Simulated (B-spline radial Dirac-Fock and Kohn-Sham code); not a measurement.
How the binding energies of Bk⁷⁹⁺ add up

System: berkelium as Bk⁷⁹⁺, configuration 1s2 2s2 2p6 3s2 3p6; nuclear rms radius 5.8153 fm (A = 247).

Level of theory: relaxed Dirac-Fock hole states (ΔSCF) with Breit and QED corrections and a finite nucleus; an atomic code on a B-spline grid. No correlation. Energies are counted from the vacuum level.

All terms are in eV, carry their sign (relaxation lowers the binding energy) and add up to the binding energy; ⟨r⟩ is the mean radius of the orbital in the initial state.

```csv
subshell,−ε (Koopmans),relaxation,Breit,self-energy,vacuum polarisation,binding energy,⟨r⟩ (bohr)
1s,139741.3,-43.50,-580.71,-425.67,115.14,138806.6,0.013
2s,32428.8,-9.70,-73.71,-73.70,19.35,32291.0,0.052
2p1/2,31601.7,-13.47,-118.55,-8.97,2.83,31463.6,0.041
2p3/2,26520.3,-9.31,-58.11,-7.38,-0.49,26445.0,0.052
3s,12733.4,-1.22,-17.89,-19.54,5.13,12699.8,0.129
3p1/2,12397.1,-1.62,-29.11,-3.18,0.89,12364.1,0.120
3p3/2,11041.1,-1.11,-14.24,-2.56,-0.13,11023.0,0.136
```

For the deepest level, K (1s), the Breit terms make up -0.418 % of the binding energy, QED -0.224 % and orbital relaxation -0.031 %.

Going to the tabulated ground configuration of the next ion removes an electron from M3 (3p3/2), computed at 11023.0 eV. NIST lists 11020 ± 140 eV as the ionisation energy of this species (theoretical), -3.04 eV from the computed value, within the stated uncertainty.
